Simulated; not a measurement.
Steps of a relaxation of CH5FN2Si (`N[Si]1(F)CN1`) with RKS PBE-D4/def2-SVP.

```sh
$ dft run in.yaml --threads 4 --pin off --events-out ev --progress --plain --max-ram 10444MiB
```

```yaml
crystal:
  periodic: [false, false, false]
  atoms:
    - {symbol: N, position_ang: [-1.315900, 0.495700, 0.735000]}
    - {symbol: Si, position_ang: [-0.217400, 0.483700, -0.499800]}
    - {symbol: F, position_ang: [0.478800, 1.899800, -0.596800]}
    - {symbol: C, position_ang: [0.882500, -0.963000, -0.859100]}
    - {symbol: N, position_ang: [0.814200, -0.463300, 0.464600]}
    - {symbol: H, position_ang: [-0.844500, 0.831300, 1.553800]}
    - {symbol: H, position_ang: [-1.943900, 1.337500, 0.542800]}
    - {symbol: H, position_ang: [0.339500, -1.895000, -1.034800]}
    - {symbol: H, position_ang: [1.696500, -0.786000, -1.411300]}
    - {symbol: H, position_ang: [0.193400, -0.991800, 1.108600]}
basis:
  gaussian: {orbitals: def2-SVP}
hamiltonian: {xc: pbe, dispersion: d4}
relax: {f_tol: 0.03, max_steps: 200}
```

Positions (Å) and forces (eV/Å) along the path, 14 of 34 steps:

```xyz
10
step=1 energy=-14673.0851 eV
N    -1.316    0.496    0.735   -5.303    2.097    0.314
Si   -0.217    0.484   -0.500    0.723    0.122   -1.802
F     0.479    1.900   -0.597    0.945    2.593   -0.887
C     0.882   -0.963   -0.859   -4.629   -1.935    2.356
N     0.814   -0.463    0.465    2.928   -1.610    2.197
H    -0.845    0.831    1.554    0.839    0.062    1.096
H    -1.944    1.337    0.543   -0.094   -1.325    0.390
H     0.340   -1.895   -1.035    0.165   -0.663   -0.503
H     1.696   -0.786   -1.411    3.777    0.933   -2.643
H     0.193   -0.992    1.109    0.648   -0.274   -0.519
10
step=2 energy=-14674.3887 eV
N    -1.416    0.571    0.721   -1.757    1.169   -0.130
Si   -0.139    0.532   -0.422    0.674   -0.464    0.160
F     0.566    1.970   -0.599    0.378    1.208   -0.543
C     0.853   -1.003   -0.866   -1.694   -0.354    0.070
N     0.945   -0.510    0.480    1.047   -0.354    1.094
H    -0.996    0.873    1.611    0.071   -0.130    0.171
H    -2.088    1.344    0.503    0.071   -0.751    0.141
H     0.299   -1.942   -1.039    0.152   -0.235   -0.246
H     1.690   -0.822   -1.520    0.770    0.099   -0.608
H     0.370   -1.064    1.133    0.289   -0.187   -0.111
10
step=4 energy=-14674.9993 eV
N    -1.449    0.634    0.676    0.218    0.498    0.106
Si    0.057    0.619   -0.212    0.325   -0.814    0.467
F     0.698    2.090   -0.573   -0.153   -0.168    0.002
C     0.736   -0.972   -0.890    0.051    0.509   -0.485
N     1.182   -0.563    0.491   -0.417    0.270    0.192
H    -1.300    0.928    1.665   -0.168   -0.156   -0.525
H    -2.232    1.188    0.295    0.182   -0.140    0.080
H     0.098   -1.867   -1.017   -0.055   -0.007    0.083
H     1.568   -0.947   -1.630   -0.209   -0.032    0.052
H     0.727   -1.160    1.199    0.227    0.041    0.029
10
step=7 energy=-14675.1130 eV
N    -1.476    0.700    0.658    0.055   -0.068   -0.182
Si    0.088    0.582   -0.067   -0.010    0.021    0.052
F     0.712    2.049   -0.463   -0.047   -0.082    0.063
C     0.691   -0.953   -0.878   -0.152    0.568   -0.046
N     1.222   -0.563    0.510    0.046   -0.324   -0.568
H    -1.531    1.051    1.618    0.023    0.017    0.045
H    -2.206    1.141    0.093   -0.090    0.077    0.013
H    -0.031   -1.788   -0.966    0.045   -0.151    0.170
H     1.438   -0.954   -1.692    0.115   -0.040    0.000
H     1.176   -1.316    1.189    0.015   -0.019    0.455
10
step=10 energy=-14675.1443 eV
N    -1.485    0.692    0.630   -0.010    0.008   -0.016
Si    0.092    0.585   -0.065    0.050    0.024   -0.008
F     0.709    2.060   -0.434   -0.030   -0.023   -0.003
C     0.675   -0.942   -0.894   -0.033   -0.005    0.018
N     1.234   -0.572    0.477   -0.042   -0.040    0.053
H    -1.538    0.982    1.612    0.003   -0.006   -0.010
H    -2.196    1.201    0.095    0.009    0.010    0.022
H    -0.032   -1.798   -0.935    0.013   -0.009   -0.006
H     1.431   -0.985   -1.702    0.018    0.011   -0.020
H     1.193   -1.275    1.221    0.022    0.030   -0.030
10
step=11 energy=-14675.1453 eV
N    -1.489    0.694    0.625   -0.005    0.004   -0.002
Si    0.091    0.584   -0.065    0.042    0.005   -0.026
F     0.704    2.060   -0.436   -0.022   -0.021   -0.003
C     0.674   -0.945   -0.893   -0.011    0.013   -0.006
N     1.229   -0.573    0.478   -0.031    0.005    0.043
H    -1.541    0.972    1.611    0.001   -0.008    0.003
H    -2.193    1.218    0.097    0.003    0.015    0.008
H    -0.031   -1.801   -0.936    0.001   -0.017   -0.002
H     1.432   -0.985   -1.700    0.009    0.006   -0.011
H     1.208   -1.275    1.222    0.014   -0.003   -0.004
10
step=17 energy=-14675.1647 eV
N    -1.507    0.765    0.582   -0.105    0.082    0.109
Si    0.057    0.576   -0.108    0.083   -0.005   -0.001
F     0.626    2.041   -0.578   -0.009   -0.047   -0.004
C     0.694   -0.965   -0.884   -0.038   -0.002   -0.002
N     1.164   -0.559    0.506   -0.026   -0.036   -0.007
H    -1.595    0.677    1.600   -0.001   -0.030   -0.143
H    -2.111    1.517    0.235    0.060   -0.055    0.047
H     0.016   -1.844   -0.941   -0.006    0.024   -0.015
H     1.486   -1.005   -1.659    0.017   -0.001    0.013
H     1.253   -1.254    1.251    0.026    0.069    0.004
10
step=20 energy=-14675.2098 eV
N    -1.472    0.893    0.594   -0.067    0.188    0.066
Si    0.060    0.589   -0.105    0.151   -0.284   -0.069
F     0.566    2.047   -0.666   -0.038   -0.186    0.094
C     0.676   -0.994   -0.862    0.054   -0.020    0.151
N     1.135   -0.551    0.527   -0.212    0.052   -0.334
H    -1.881    0.332    1.342    0.093   -0.026   -0.099
H    -1.956    1.782    0.453    0.042   -0.077   -0.012
H     0.013   -1.893   -0.897    0.018    0.165    0.043
H     1.470   -1.084   -1.645   -0.080    0.134    0.181
H     1.472   -1.174    1.262    0.040    0.053   -0.021
10
step=21 energy=-14675.2037 eV rejected
N    -1.421    0.978    0.654    0.129   -0.510    0.276
Si    0.053    0.562   -0.092    0.155    0.436    0.104
F     0.578    2.038   -0.577    0.171   -0.145   -0.254
C     0.660   -1.025   -0.835   -0.131    0.300   -0.023
N     1.127   -0.566    0.533   -0.180   -0.191   -0.241
H    -1.899    0.325    1.265   -0.194   -0.150    0.103
H    -2.003    1.750    0.359   -0.186    0.369   -0.165
H    -0.017   -1.906   -0.879    0.036   -0.059    0.062
H     1.415   -1.053   -1.648    0.124   -0.052    0.036
H     1.590   -1.154    1.222    0.076    0.002    0.103
10
step=22 energy=-14675.2280 eV
N    -1.445    0.933    0.631   -0.079   -0.218    0.236
Si    0.056    0.578   -0.103    0.013    0.035    0.019
F     0.575    2.028   -0.660    0.033   -0.036   -0.023
C     0.668   -1.002   -0.855    0.036    0.027    0.085
N     1.122   -0.559    0.525   -0.107   -0.072   -0.039
H    -1.897    0.308    1.307    0.109    0.168   -0.225
H    -1.974    1.781    0.432   -0.014    0.011   -0.015
H    -0.001   -1.891   -0.893    0.020    0.013   -0.007
H     1.465   -1.064   -1.629   -0.042    0.017    0.007
H     1.515   -1.163    1.247    0.032    0.055   -0.039
10
step=24 energy=-14675.2515 eV
N    -1.413    1.005    0.726    0.292   -0.077   -0.133
Si    0.056    0.581   -0.067   -0.254    0.041    0.070
F     0.616    2.005   -0.645    0.052    0.023   -0.021
C     0.633   -1.015   -0.828   -0.077    0.060    0.023
N     1.038   -0.611    0.569    0.052   -0.160    0.015
H    -1.947    0.274    1.196   -0.071   -0.008    0.034
H    -1.997    1.767    0.380   -0.021    0.010   -0.006
H    -0.031   -1.906   -0.909    0.043   -0.003    0.016
H     1.438   -1.045   -1.595   -0.008    0.043   -0.002
H     1.690   -1.107    1.177   -0.008    0.071    0.004
10
step=27 energy=-14675.2598 eV
N    -1.413    1.015    0.736   -0.011   -0.021   -0.035
Si    0.039    0.564   -0.056    0.000    0.016    0.016
F     0.632    1.974   -0.644   -0.003   -0.012    0.005
C     0.620   -1.022   -0.825    0.013   -0.014   -0.009
N     1.003   -0.646    0.587    0.022   -0.047    0.062
H    -1.971    0.296    1.200    0.005    0.026    0.003
H    -1.986    1.777    0.368    0.010   -0.006    0.015
H    -0.007   -1.935   -0.931    0.002    0.010   -0.005
H     1.431   -1.001   -1.587   -0.008    0.002    0.006
H     1.736   -1.074    1.154   -0.029    0.046   -0.058
10
step=31 energy=-14675.2634 eV
N    -1.429    1.013    0.723   -0.012   -0.006    0.009
Si    0.025    0.545   -0.047    0.000   -0.001   -0.014
F     0.643    1.944   -0.633    0.004    0.021   -0.007
C     0.614   -1.031   -0.824    0.023   -0.024    0.007
N     0.967   -0.683    0.608    0.032   -0.025    0.055
H    -2.000    0.323    1.213    0.008    0.006   -0.006
H    -1.974    1.804    0.374    0.005   -0.005    0.003
H     0.011   -1.955   -0.954   -0.008    0.007   -0.012
H     1.441   -0.982   -1.567   -0.013    0.004   -0.012
H     1.786   -1.029    1.111   -0.038    0.023   -0.024
10
step=34 energy=-14675.2637 eV
N    -1.428    1.014    0.722   -0.007    0.005    0.001
Si    0.026    0.544   -0.049    0.004    0.001    0.001
F     0.647    1.943   -0.634    0.001   -0.001   -0.001
C     0.614   -1.033   -0.823    0.000   -0.001   -0.001
N     0.959   -0.688    0.614   -0.010    0.001   -0.007
H    -1.994    0.323    1.216   -0.001   -0.001    0.000
H    -1.977    1.800    0.373    0.002   -0.003    0.001
H     0.008   -1.954   -0.961    0.000    0.000    0.002
H     1.441   -0.980   -1.564    0.001    0.000   -0.002
H     1.787   -1.021    1.109    0.009   -0.002    0.006
```

Hardware: 4 threads of an Intel Xeon 6975P-C on a shared host. Wall time 19 s, peak host memory 0.16 GiB.
